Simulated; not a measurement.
The promethium ion Pm+, 60 electrons, occupied as [Kr] 4d10 4f7 5p6 6s1 (not the ground configuration). Method: non-relativistic Kohn-Sham, r2SCAN, spin-polarised, spherical densities, point nucleus; open shells are filled with parallel spins first (spin-orbit coupling, left out, can overturn this in heavy ions); meta-GGA in the generalised Kohn-Sham scheme; relativity is left out, which matters for an element this heavy; computed with a radial shooting solver on a logarithmic mesh with Libxc functionals.

X-ray form factor f0, the Fourier transform of the density (f0(0) = 60):

sin(theta)/lambda (1/angstrom)  f0 (electrons)
0.05                                    58.923
0.1                                     56.294
0.15                                    53.059
0.2                                     49.696
0.25                                    46.399
0.3                                     43.294
0.4                                     37.853
0.5                                     33.303
0.6                                     29.413
0.8                                     23.366
1                                       19.427
1.25                                    16.406
1.5                                     14.214
2                                       10.359

Run time: the calculation behind this took 0.19 s (wall time) on one thread (processor not recorded).
